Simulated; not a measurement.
`C/C=C1\N[SiH2]1` + `[NH2][GeH]([F])[Cl]` → `C[NH][GeH]([F])[Cl]` + `C=C1N[SiH2]1` at 700 K and 1 bar (substitution at a C–C bond).

Program: an electronic-structure code. Geometries: PBE0-D4/def2-TZVP. ΔE: electronic, gas phase. CCSD(T)/CBS is the MP2 limit (def2-TZVPP, def2-QZVPP) plus CCSD(T) − MP2 in def2-TZVPP, frozen cores. For Ge outer-core shells are correlated without core-valence functions, which leaves a few kJ/mol of doubt a bond. Scalar relativity is left out up to krypton. Each species was taken in one conformer, which may not be the lowest.

```csv
species,CCSD(T)/CBS energy (Eh),H − E (kJ/mol),S (J/(mol·K))
`C/C=C1\N[SiH2]1`,-462.08828,320.5,451.8
`[NH2][GeH]([F])[Cl]`,-2692.28962,161.3,421.9
`C[NH][GeH]([F])[Cl]`,-2731.53480,252.2,483.6
`C=C1N[SiH2]1`,-422.82427,228.9,388.9
```

H − E and S are ideal-gas, rigid-rotor, harmonic terms from PBE0-D4/def2-TZVP, for one conformer and one mirror image of each species. 1 Eh = 2625.50 kJ/mol, R = 8.31446 J/(mol·K).

Q: By hand: ΔE, ΔH, ΔS and ΔG.

A: ΔE = (-2731.53480) + (-422.82427) − (-462.08828) − (-2692.28962) = 0.01883 Eh = 49.4 kJ/mol. Δ(H − E) = 252.2 + 228.9 − 320.5 − 161.3 = -0.7, so ΔH = 48.7 kJ/mol. ΔS = 483.6 + 388.9 − 451.8 − 421.9 = -1.2 J/(mol·K). ΔG = 48.7 − 700 × (-1.2)/1000 = 49.5 kJ/mol.

Q: By hand: the equilibrium constant, and the temperature at which ΔG would vanish if ΔH and ΔS stayed fixed.

A: log₁₀ K = −ΔG/(RT ln 10) = -3.7. ΔH and −TΔS have one sign here, so there is no such temperature. One of them is within its doubt of zero, so this could turn.

The number of gas molecules stays the same, so ΔS is small and ΔH decides. A doubt of 5 kJ/mol in ΔE shifts log₁₀ K by 0.4 here. Other conformers and mirror images would add mixing entropy, several J/(mol·K) or more a flexible species. Modes under 60 cm⁻¹, often nearly free rotors, make the harmonic entropy too high. These are equilibria of isolated gas molecules and say nothing of rates. Largest T1 diagnostic: 0.014 (customary marks: 0.02 for closed shells, 0.045 for open ones).

Wall times of runs on species here (7 to 12 atoms): PBE0-D4/def2-TZVPP single point (4 runs), 2.4 to 7 s each on 2 to 4 threads; PBE0-D4/def2-TZVP vibrational analysis (4 runs), 96 s to 4.4 min each on 2 to 4 threads, plus one NVIDIA H100 GPU for one of the runs. They ran on various AMD EPYC and Arm Neoverse processors (where recorded). Some hosts and some GPUs were shared, so the times are rough. The program was a development build.
